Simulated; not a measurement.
The numbers below are computed, except where a source is named.
Task: All-electron atom: Hs3+ in [Rn] 5f14 6d3 7s1 7p1 (not the ground configuration). Level of theory: scalar-relativistic Kohn-Sham, PBE, spin-unpolarised, spherical densities, finite nucleus; Fermi nuclear charge, rms radius 5.97 fm (estimated from 0.836 A^(1/3) + 0.57 fm) (a radial shooting solver on a logarithmic mesh with Libxc functionals). Some entries of the table are withheld. Estimate them.

orbital,occ.,eigenvalue (hartree),<r> (bohr)
1s,2,-6400.313,(1)
2s,2,-1280.847,0.04408
2p,6,-987.2599,0.04359
3s,2,-340.5314,0.1147
3p,6,-261.7367,0.1231
3d,10,-210.0485,0.1133
4s,2,-95.98561,0.2449
4p,6,-70.44398,0.2720
4d,10,-50.75294,0.2808
4f,14,-31.91039,0.2679
5s,2,-24.78122,0.4875
5p,6,-16.38629,0.5601
5d,10,(2),(3)
6s,2,-5.17346,1.021
6p,6,(4),1.271
5f,14,-2.91296,0.7976
6d,3,(5),1.764
7s,1,-1.30814,2.333
7p,1,-0.86524,3.017
7d,0,-0.50004,4.303
6f,0,(6),3.730

Result: 
(1) 1s <r> (bohr): 0.01051
(2) 5d eigenvalue (hartree): -9.35957
(3) 5d <r> (bohr): 0.6367
(4) 6p eigenvalue (hartree): -3.03083
(5) 6d eigenvalue (hartree): -1.36331
(6) 6f eigenvalue (hartree): -0.44073

Time and hardware: the calculation behind this needed 0.22 s (wall time) on one thread (processor not recorded).
